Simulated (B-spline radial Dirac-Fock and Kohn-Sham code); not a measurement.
**Levels of muonic ²²¹Ra**

Nucleus: ²²¹Ra, Fermi distribution (skin thickness 2.3 fm), rms radius 5.6795 fm (measured, Angeli and Marinova 2013).

Method: the Dirac equation of a negative muon with reduced mass in the field of a spherical finite nucleus, with the Uehling potential to all orders; nuclear polarisation, deformation, hyperfine structure, self-energy, higher-order vacuum polarisation, relativistic recoil and electron screening are left out. Computed with a radial B-spline solver. For strongly deformed nuclei the low levels mix with nuclear rotations, which this model lacks.

| level | binding (keV) | point nucleus, no QED (keV) | vacuum polarisation (keV) | ⟨r⟩ (fm) |
| --- | --- | --- | --- | --- |
| 1s1/2 | 11560 | 24650 | 72.064 | 8.0 |
| 2s1/2 | 4036 | 6354 | 21.807 | 23.2 |
| 2p1/2 | 5487 | 6354 | 37.053 | 14.5 |
| 2p3/2 | 5274 | 5592 | 34.248 | 15.2 |
| 3s1/2 | 1998 | 2735 | 8.660 | 47.2 |
| 3p1/2 | 2447 | 2735 | 12.517 | 35.9 |
| 3p3/2 | 2393 | 2507 | 11.940 | 36.7 |
| 3d3/2 | 2512 | 2507 | 12.750 | 28.9 |
| 3d5/2 | 2457 | 2448 | 11.875 | 29.9 |

Q: By how much does the finite nuclear size lower the 1s binding energy?

A: By 13160 keV, 53.39 % of the point-nucleus value (point value plus vacuum polarisation less the binding energy). The 1s orbit has ⟨r⟩ = 8.0 fm.
